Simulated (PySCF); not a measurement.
**Core-level binding energies of `C[Si](C)(C)C[PH-]`**

Compound: C4H12PSi (charge -1).
Numbering: `[CH3:1][Si:2]([CH3:3])([CH3:4])[CH2:5][PH-:6]`

Geometry (PBE0-D3(BJ)/def2-SVP, Å), atoms numbered from 1 in this order:
```xyz
18
C4H12PSi angstrom
C      0.6092    1.1345   -1.2681
Si    -0.1605   -0.0756   -0.0358
C     -1.1934    0.8893    1.2198
C     -1.3788   -1.1588   -1.0479
C      1.1378   -1.0814    0.8544
P      2.3588    0.0903    1.7557
H     -0.1449    1.7991   -1.7221
H      1.1363    0.6008   -2.0769
H      1.3474    1.7330   -0.7106
H     -1.8432    0.2184    1.8074
H     -0.4651    1.3663    1.8980
H     -1.8247    1.6610    0.7490
H     -2.1468   -0.5565   -1.5645
H     -0.8388   -1.7409   -1.8143
H     -1.9005   -1.8784   -0.3938
H      0.6241   -1.6687    1.6399
H      1.6238   -1.8261    0.1939
H      3.0346    0.5051    0.5471
```

Computed with PySCF 2.14.0, delta-SCF UKS SCAN, pcX-2 on the ionised atom, pcseg-1 elsewhere, spin-free X2C. Vertical ΔSCF values, vacuum level as zero.

Question: Give the core binding energies atom by atom.

Answer: 
```tsv
atom(s)	environment	level	binding energy (eV)	2p1/2 (eV)	above the level's lowest (eV)	count
C1/C3/C4	Si-methyl carbon	C 1s	285.75	–	+0.95	3
Si2	four-coordinate silicon	Si 2p3/2	101.40	102.02	0.00	1
Si2	four-coordinate silicon	Si 1s	1841.24	–	0.00	1
C5	sp3 carbon bound to silicon	C 1s	284.80	–	0.00	1
P6	phosphorus bonded to C and H	P 1s	2142.29	–	0.00	1
```

Lowest listed C 1s: C5, bonded to 2 H, P and Si. Highest, 0.95 eV above it: C1/C3/C4, bonded to 3 H and Si. Summing the Pauling electronegativity differences to the bonded atoms, each weighted by its formal bond order, gives -1.71 for the lowest site and -1.70 for the highest.

Question: Which photon wavelength matches the Si 1s of Si2 threshold?

Answer: λ = hc/E = 12398.42 eV Å / 1841.24 eV = 6.734 Å.

Question: Express the binding energy of Si 1s of Si2 in atomic units and per mole.

Answer: 1841.24 eV = 67.6643 Eh = 177653 kJ/mol.

Topologically equivalent atoms share the value of their first member; where this conformer doesn't relate them by symmetry, their own values could differ. Not every level is listed. Spin–orbit and ligand-field terms were added within each 2p shell after the spin-free SCF. 2p1/2 minus 2p3/2 (ligand field included): Si 0.62 eV. The species carries charge -1, so core ionisation leaves a neutral species. The basis sets have no added diffuse functions. Geometry: PBE0-D3(BJ)/def2-SVP, one conformer, isolated ion. The geometry's basis has no diffuse functions, a weakness for an anion.

Run time: the PySCF run behind this (18 atoms in its input) took 79 s (wall time) on one thread of Arm Neoverse V1, with a peak memory of 0.59 GiB. The host was shared, so the time is rough.
